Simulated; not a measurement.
Dynamic dipole polarisability and lines of the promethium ion Pm25+, [Kr]. All-electron calculation, scalar-relativistic Kohn-Sham, LDA (Slater exchange, VWN5 correlation), spin-polarised, spherical densities, finite nucleus; Fermi nuclear charge, rms radius of each element as measured or else 0.836 A^(1/3) + 0.57 fm. Program: a radial shooting solver on a logarithmic mesh with Libxc functionals. Time-dependent linear response with the Hartree and adiabatic LDA kernel, continuum included through the Sternheimer equations, no spin-orbit coupling, so fine structure and intercombination lines are absent. Lines are the poles of the dipole polarisability below minus the highest occupied eigenvalue, found on a grid refined at the orbital gaps; the lowest seven at most are given, and weak or close lines can be missed. The first line takes the name of the lowest orbital gap if no other gap lies below it; otherwise a line is named after a gap within 0.6 % of it, if that gap stands alone.

photon energy (eV)  alpha (bohr^3)
0                           0.1340
14.916                      0.1352
74.580                      0.1733
134.24                      0.6202
193.91                     -0.1567
253.57                    -0.04245
313.24                   -0.005145
372.90                    -0.07677
432.57                     0.01390
492.23                       2.272
551.89                  -0.0009561
611.56                     0.07703
671.22                      0.7124
730.89                    0.003338
790.55                    -0.01036
850.22                    0.001885

Lines (eV, oscillator strength): 149.73 (8.281 nm, 4p-4d), f = 3.58; 364.47 (3.402 nm, 4p-5s), f = 0.622; 458.43 (2.705 nm, 4p-5d), f = 0.720; 492.34 (2.518 nm, 4s-5p), f = 0.322; 565.08 (2.194 nm, 4p-6s), f = 0.134; 613.94 (2.019 nm, 4p-6d), f = 0.318; 671.26 (1.847 nm, unassigned), f = 0.0441. Higher lines, where found, are left out when the end of the mesh affects them. Those listed give 94 % of the static polarisability (sum of f/w^2). Orbital energy gaps for comparison: 4p-4d 122.68 eV; 4p-5s 363.54 eV; 4p-5d 457.08 eV; 4s-5p 491.13 eV; 4p-6s 564.65 eV.

The run behind this needed 10 s on one thread (processor not recorded).
